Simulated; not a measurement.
`[CH3][Ge]([CH3])([CH3])[F]`, charge 0, multiplicity 1.

(1) Give a relaxed structure at PBE0-D4/def2-TZVP. (Best estimate.)

## Answers

(1) The calculation gave: 
Z-matrix (Å, degrees):
```
C
Ge 1 1.943
H 1 1.091 2 110.1
H 1 1.091 2 110.1 3 -119.9
H 1 1.092 2 110.6 3 120.1
C 2 1.943 1 113.4 3 174.3
C 2 1.943 1 113.4 3 -54.5
F 2 1.759 1 105.2 3 59.9
H 6 1.091 2 110.2 1 -174.5
H 6 1.091 2 110.1 1 -54.7
H 6 1.092 2 110.6 1 65.4
H 7 1.092 2 110.6 1 -65.9
H 7 1.091 2 110.1 1 174.1
H 7 1.091 2 110.2 1 54.2
```
Point group C3v.
This is one stationary point; other conformers may exist.

Wall times of runs on this molecule (14 atoms): PBE0-D4/def2-TZVP relaxation, 20 s; PBE0-D4/def2-TZVP vibrational analysis, 3.9 min. They ran on 4 threads of Arm Neoverse V2. The hosts were shared, and the program was a development build.
